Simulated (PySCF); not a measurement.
**C₆ coefficients of unlike pairs at UHF**

Calculated with PySCF 2.14 from the dipole response of each species, C₆(A,B) = (3/π) ∫ α_A(iu) α_B(iu) du, in atomic units, from isotropic polarisabilities. For ions this is the dispersion term alone; charge-induced terms of lower order in 1/R come first.

```json
{"species": "Sb⁺", "configuration": "[Kr] 4d10 5s2 5p2 (3P)", "basis": "aug-cc-pVQZ-PP with ECP28MDF (7s7p5d3f2g)", "relativity": "core potential", "α (bohr³)": "25.76", "C₆ (like pair)": "211.8"}
{"species": "At³⁺", "configuration": "[Xe] 4f14 5d10 6s2 6p2 (3P)", "basis": "aug-cc-pwCVTZ-PP with ECP60MDF (8s7p6d4f1g)", "relativity": "core potential", "α (bohr³)": "11.54", "C₆ (like pair)": "80.49"}
{"species": "Ru", "configuration": "[Kr] 4d7 5s1 (5F)", "basis": "aug-cc-pVTZ-DK (9s8p6d3f2g)", "relativity": "spin-free X2C", "α (bohr³)": "93.30", "C₆ (like pair)": "890.4"}
{"species": "Mg", "configuration": "[Ne] 3s2 (1S)", "basis": "aug-cc-pVDZ-DK (5s4p2d)", "relativity": "spin-free X2C", "α (bohr³)": "80.62", "C₆ (like pair)": "753.9"}
```

Task: Estimate C₆ for Ru with At³⁺.

Result: The integral gives 214.3. The combination rule 2 C_A C_B / (C_A α_B/α_A + C_B α_A/α_B) gives 188.4 and the geometric mean 267.7.

No spin-orbit coupling is included, so At³⁺, close to jj coupling, stand for model states.

The other pairs:

```csv
pair,C₆
"Mg, Ru",809.1
"Mg, Sb⁺",351.1
"Mg, At³⁺",179.6
"Ru, Sb⁺",396.1
"At³⁺, Sb⁺",124.7
```
